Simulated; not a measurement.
All-electron atom: Si4+ in [He] 2s2 2p5 3d1 (not the ground configuration).

Calculated with a radial shooting solver on a logarithmic mesh with Libxc functionals: non-relativistic Kohn-Sham, BLYP, spin-unpolarised, spherical densities, point nucleus.

Energy parts (hartree):
| part | energy |
|---|---|
| total | -280.88993 |
| kinetic | 280.55735 |
| electron-nucleus | -642.96293 |
| Hartree | 100.07000 |
| exchange-correlation | -18.55435 |

Orbitals (lengths in bohr, moments of r in powers of bohr):
orbital  occ.  eigenvalue (hartree)      <r^4>
1s          2             -68.79285  0.0007233
2s          2              -7.83940     0.2351
2p          5              -6.31182     0.2217
3d          1              -1.27037      31.22

The highest occupied level is 3d at -34.568 eV. Virial ratio -V/T = 2.00119. The electron density at the nucleus is 1771 e/bohr^3.

The run behind this took 0.05 s of wall time on one thread (processor not recorded).
